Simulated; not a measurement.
Mean bond length (Å) of eight compounds of closed-shell metals: PBE-D3(BJ) beside B3LYP-D3(BJ), computed with an electronic-structure code for isolated molecules in the bases named; differences from unrounded values. The eight are the first of their class met in an unordered collection, after screening for sound electronic states; none was chosen by its value. Each level has its own optimised geometry.

```tsv
molecule	basis	B3LYP-D3(BJ)	PBE-D3(BJ)	difference
Al(Cl)(Me)(vinyl) (C3H6AlCl), SMILES C=[CH][Al]([CH3])[Cl]	def2-SVP	1.396	[?]	[?]
Al(Me)(SH)2 (CH₅AlS₂), SMILES [CH3][Al]([SH])[SH]	def2-SVP	1.545	1.553	0.008
Ga(F)(Me)(OMe) (C₂H₆FGaO), SMILES C[O][Ga]([CH3])[F]	def2-SVP	1.352	1.360	0.008
Al(Me)(OH)(PH2) (CH6AlOP), SMILES [CH3][Al]([OH])[PH2]	def2-SVP	1.460	[?]	[?]
Al(Cl)3(NH3) (AlCl3H3N), SMILES N.[Cl][Al]([Cl])[Cl] (of its parts, which are bonded in the computed structure), neutral, multiplicity 1	def2-SVP	1.639	[?]	[?]
Cl2GaHS, SMILES [SH][Ga]([Cl])[Cl]	def2-SVP	1.961	1.966	0.005
Al(H)2(F)(HNMe2) (C2H9AlFN), SMILES CNC.[F][AlH2] (of its parts, which are bonded in the computed structure), neutral, multiplicity 1	def2-SVP	1.348	1.357	0.009
ZnBr2, SMILES [Br][Zn][Br]	def2-SVP	2.243	2.237	-0.006
```

Q: Some entries are withheld; supply them. (An estimate is asked for; the answer gives what the named calculation found.)

A: 
- Al(Me)(OH)(PH2) (CH6AlOP), SMILES [CH3][Al]([OH])[PH2], PBE-D3(BJ): 1.469
- Al(Me)(OH)(PH2) (CH6AlOP), SMILES [CH3][Al]([OH])[PH2], difference: 0.009
- Al(Cl)(Me)(vinyl) (C3H6AlCl), SMILES C=[CH][Al]([CH3])[Cl], PBE-D3(BJ): 1.404
- Al(Cl)(Me)(vinyl) (C3H6AlCl), SMILES C=[CH][Al]([CH3])[Cl], difference: 0.008
- Al(Cl)3(NH3) (AlCl3H3N), SMILES N.[Cl][Al]([Cl])[Cl] (of its parts, which are bonded in the computed structure), neutral, multiplicity 1, PBE-D3(BJ): 1.646
- Al(Cl)3(NH3) (AlCl3H3N), SMILES N.[Cl][Al]([Cl])[Cl] (of its parts, which are bonded in the computed structure), neutral, multiplicity 1, difference: 0.007

PBE-D3(BJ) lies below B3LYP-D3(BJ) in 1 and above it in 7 of the eight; the mean signed difference is 0.006 and the largest 0.009 Å.
